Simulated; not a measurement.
Consider the formal exchange of groups at the In–F bond: `[F][InH2]` + `FC(F)C1CO1` → `F[CH](F)[InH2]` + `FC1CO1`.

Computed with an electronic-structure code on PBE0-D4/def2-TZVP structures; ΔE is electronic, products minus reactants. CBS: MP2 limit from def2 TZ/QZ plus the TZ coupled-cluster correction, frozen cores. DFT in def2-TZVPP. B3LYP here is the variant with VWN-RPA as its local correlation; programs differ in this. Elements past krypton have def2 core potentials. For In outer-core shells are correlated without core-valence functions, which leaves a few kJ/mol of doubt a bond. Each species was taken in one conformer, which may not be the lowest.

Q: Is it downhill or uphill in electronic energy at CCSD(T)/CBS, and by how much? (Best estimate.)

A: The calculation gave: Uphill: ΔE = +41.2 kcal/mol.

Q: What do these levels give: B3LYP-D4, r2SCANh-D4, B3LYP, LC-ωPBE, HF/def2-SVP, MP2/def2-SVP, CCSD/def2-SVP, CCSD(T)/def2-SVP, HF/def2-TZVPP, CCSD/def2-TZVPP, MP2/def2-QZVPP, MP2/CBS(def2)? (Estimate.)

A: Computed: B3LYP-D4 38.1, r2SCANh-D4 39.2, B3LYP 37.7, LC-ωPBE 39.3, HF/def2-SVP 40.2, MP2/def2-SVP 42.4, CCSD/def2-SVP 40.0, CCSD(T)/def2-SVP 39.6, HF/def2-TZVPP 41.1, CCSD/def2-TZVPP 39.6, MP2/def2-QZVPP 42.8, MP2/CBS(def2) 43.4 kcal/mol.

Largest T1 diagnostic among the species: 0.016.

At CCSD(T), def2-SVP lies −1.6 kcal/mol from the extrapolated value and def2-TZVPP −1.8 kcal/mol. Leaving LDA and LC-ωPBE aside and taking each functional with its dispersion term where it has one, the values, not all of them listed here, spread over 4.3 kcal/mol, from PBE-D4 to B97M-V. From BLYP to BHLYP (50 % exact exchange), in def2-TZVPP and without D4, ΔE moves by +3.4 kcal/mol.

Wall-clock times of runs on species here (4 to 10 atoms): PBE-D4/def2-TZVPP single point (4 runs), 0.9 to 6 s each on 2 threads; LC-wPBE/def2-TZVPP single point (2 runs), 2.2 to 6.5 s each on 2 threads; MP2/def2-QZVPP single point (3 runs), 7 to 20 s each on 2 threads, plus one NVIDIA H100 GPU for one of the runs; PBE0-D4/def2-TZVP vibrational analysis (4 runs), 18 s to 5.8 min each on 2 threads. The processor was Arm Neoverse V2 (where recorded). Some hosts and some GPUs were shared with other jobs. The program was a development build.
